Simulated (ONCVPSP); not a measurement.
**Transferability test, ONCV potential for Bk**

berkelium (Bk), optimised norm-conserving Vanderbilt (ONCV), made with ONCVPSP 4.0.1 (PBE, fully relativistic). Core [Xe] 4f14 5d10, reference 5f9 6s2 6p6 7s1.5 (charge +0.5). Waves: 6s+7s: rc 1.95 bohr, ncon 4, nbas 8, qcut 6.5 1/bohr, 2 projectors; 6p: rc 1.80 bohr, ncon 4, nbas 7, qcut 4.2 1/bohr, 1 projector; d scattering state at 0.13 Ha: rc 1.50 bohr, ncon 4, nbas 9, qcut 7.1 1/bohr, 2 projectors, debl 2 Ha; 5f: rc 0.95 bohr, ncon 4, nbas 8, qcut 11.5 1/bohr, 2 projectors, debl 1.9 Ha. Local part: polynomial inside 0.70 bohr (lpopt 5, dvloc0 0 Ha). Core correction: Teter function, fcfact 2.25, rcfact 1.5.

Open shells are filled in proportion to 2j + 1.

Energies are relative to the spin-unpolarised reference configuration 5f9 6s2 6p6 7s1.5; without spin polarisation the order of configurations can differ from experiment. Not all tests gave a result: 1 of 4 tests not solved or not reliable.

```
valence configuration  charge  ΔE all-electron (eV)  error AE − PS (meV)
      5f9 6s2 6p6 7s2       0                -2.611                 -0.8
      5f9 6s2 6p6 7s1      +1                 3.937                 +0.2
      5f9 6s2 6p6 7s0      +2                16.128                 +0.4
```

Levels in the configuration 5f9 6s2 6p6 7s0:

```tsv
level	all-electron (eV)	pseudo (eV)
5f j=7/2	-16.792	-16.789
5f j=5/2	-18.260	-18.247
6s j=1/2	-68.254	-68.251
6p j=3/2	-34.966	-34.965
6p j=1/2	-47.165	-47.160
```

Note: ghosts flagged at negative energy: s at -1095.1 eV, s at -41.6 eV, p3/2 at -629.2 eV, d5/2 at -11125.2 eV, d5/2 at -93.5 eV and 3 more; GHOST(+) flagged for p3/2 at 13.7 eV. A true bound ghost makes a file unfit for plane-wave use.

The ONCVPSP run behind this took 7.9 s on one thread (processor not recorded).
